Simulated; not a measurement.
```yaml
crystal:
  periodic: [false, false, false]
  atoms:
    - {symbol: C, position_ang: [0.476987, -1.949018, 0.088547]}
    - {symbol: N, position_ang: [-0.073383, -1.326312, 1.072620]}
    - {symbol: Hf, position_ang: [0.248190, 0.701571, 1.197208]}
    - {symbol: Cl, position_ang: [-1.403343, 1.355254, 2.724112]}
    - {symbol: Cl, position_ang: [2.497772, 1.178186, 2.237075]}
    - {symbol: N, position_ang: [0.305507, 1.566939, -0.362966]}
    - {symbol: C, position_ang: [-0.732183, 1.385036, -1.526123]}
    - {symbol: H, position_ang: [-0.686046, -2.460956, -0.553841]}
    - {symbol: H, position_ang: [0.756342, -1.503904, -0.851163]}
    - {symbol: H, position_ang: [0.902594, -2.831370, 0.333392]}
    - {symbol: H, position_ang: [-0.706552, -1.912446, 1.731503]}
    - {symbol: H, position_ang: [1.084053, 2.099840, -0.734304]}
    - {symbol: H, position_ang: [-1.255014, 2.329687, -1.625210]}
    - {symbol: H, position_ang: [-0.265031, 0.903887, -2.440187]}
    - {symbol: H, position_ang: [-1.145183, 0.543295, -1.324447]}
basis:
  gaussian: {orbitals: def2-TZVP}
hamiltonian: {xc: {name: wB97}}
relax: {f_tol: 0.001, max_steps: 3}
output: {forces: true}
```

```sh
$ dft run in.yaml --threads 2 --pin off --events-out ev --progress --plain --max-ram 22528MiB --backend cuda --devices 0, --max-vram 18GiB
```

It prints (some lines left out):

```
Functional definition: wB97
1879 factors; their error is unknown
744 factors; integrals over basis functions are off by at most 2.8e-6 eV
mean field evaluation 1: about -31529.9639 eV, gradient 7.2e1 eV
mean field evaluation 2: about -31528.7129 eV, gradient 7.8e1 eV
mean field evaluation 4: about -31540.5507 eV, gradient 2.5e0 eV
mean field evaluation 8: about -31540.5657 eV, gradient 8.8e-2 eV
mean field evaluation 16: about -31540.5274 eV, gradient 4.0e-4 eV
mean field -31540.52738150 eV, -1159.0930023330 hartree, gradient 6.1e-5 eV, S^2 0.000000; 0 other end points of the search recorded, 0 dependent functions left out
reference -31540.52736809 eV, -1159.0930018401 hartree; 40, 40 occupied and 246, 246 virtual orbitals, 1879 factors
relax step   1: F+E_penalty+E_count = -31540.52738150 eV  Δ(F+E_penalty+E_count) = +0.000e0 eV  max|allowed force component| = 9.434e0 eV/Å  Δτ_max = 0.0000 Å  (34 SCF iters, accepted)
1879 factors; their error is unknown
744 factors; integrals over basis functions are off by at most 2.5e-6 eV
mean field -31544.28182394 eV, -1159.2309755476 hartree, gradient 2.5e-5 eV, S^2 0.000000; 0 other end points of the search recorded, 0 dependent functions left out
reference -31544.28181046 eV, -1159.2309750524 hartree; 40, 40 occupied and 246, 246 virtual orbitals, 1879 factors
relax step   2: F+E_penalty+E_count = -31544.28182394 eV  Δ(F+E_penalty+E_count) = -3.754e0 eV  max|allowed force component| = 3.921e0 eV/Å  Δτ_max = 0.1947 Å  (40 SCF iters, accepted)
1879 factors; their error is unknown
744 factors; integrals over basis functions are off by at most 2.6e-6 eV
mean field evaluation 32: about -31544.8959 eV, gradient 3.1e-4 eV
mean field -31544.89594179 eV, -1159.2535439624 hartree, gradient 1.6e-5 eV, S^2 0.000000; 0 other end points of the search recorded, 0 dependent functions left out
reference -31544.89592833 eV, -1159.2535434676 hartree; 40, 40 occupied and 246, 246 virtual orbitals, 1879 factors
relax step   3: F+E_penalty+E_count = -31544.89594179 eV  Δ(F+E_penalty+E_count) = -6.141e-1 eV  max|allowed force component| = 3.408e0 eV/Å  Δτ_max = 0.1947 Å  (43 SCF iters, accepted)
Error: geometry relaxation did not converge after 3 steps: max|allowed force component| = 3.41e0 eV/Å (threshold 1.0e-3). Raise `relax.max_steps` over both its present limit and 3, loosen `relax.f_tol`, or start from a geometry closer to equilibrium. Where this run's directory can be resumed (`checkpoint.write`), a resume goes on for up to `relax.max_steps` more
```

(1) What is wrong with this run?

Results:

(1) The relaxation is allowed too few steps for its threshold. No converged result was reached.

The run that failed lasted 28 s of wall time on one NVIDIA H100 GPU, with 2 threads of AMD EPYC 7R13. The host and GPU were shared, so the time is rough. The program was a development build.
